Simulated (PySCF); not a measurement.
Spin states and ions at one geometry of [Ra(NH3)]2+

PySCF 2.14.0, RKS TPSS, Ra CRENBL with ECP78, N def2-SVP, H def2-SVP; non-relativistic Hamiltonian with scalar-relativistic core potentials where named; density fitting; no spin-orbit coupling; singlets restricted, open shells unrestricted. The geometry is relaxed for charge +2, singlet, vacuum:

```xyz
5

Ra    0.0000    0.0000   -0.2096
N     0.0000    0.0000    2.6482
H     0.9349    0.0000    3.0928
H    -0.4675    0.8096    3.0928
H    -0.4674   -0.8096    3.0928
```

Energies count from the relaxed state; an electron taken off or put on is at rest in vacuum. Charges and spins are Mulliken's.

```csv
state,energy (eV),spin squared,charge on Ra1 (e),spin on Ra1 (e),dipole about the centre of mass (D)
"charge +2, singlet, vacuum",0.00,0.00,1.80,0.00,2.74
"charge +2, triplet, vacuum",7.65,2.00,1.10,0.93,8.62
"charge +3, doublet, vacuum",21.27,0.75,1.98,0.04,12.66
```

What does the state charge +1, doublet, vacuum give?

energy (eV) -8.81, spin squared 0.75, charge on Ra1 (e) 0.85, spin on Ra1 (e) 0.99, dipole about the centre of mass (D) 3.03.

With an electron taken off (doublet) the charges change, summed by element, by Ra +0.19 e, N +0.44 e, H +0.37 e. The vertical ionisation energy is 21.27 eV, against −ε(HOMO) = 16.98 eV of the relaxed state. The level lies 4.3 eV too high, as is usual for semilocal functionals and global hybrids, which keep a self-interaction error.

With an electron put on (doublet) the charges change, summed by element, by Ra -0.95 e, N +0.04 e, H -0.09 e. The vertical electron affinity is 8.81 eV, against −ε(LUMO) = 10.85 eV of the relaxed state.

Open shells may have lower solutions than those found.

No frequency check is given that shows the relaxed geometry to be a minimum.

Cost: 5 timed runs behind this (inputs of 5 atoms) needed 1.6 to 7.9 s of wall time each (median 2.8 s), on 2 threads of Arm Neoverse V1. The hosts were shared with other jobs, which can slow a run.
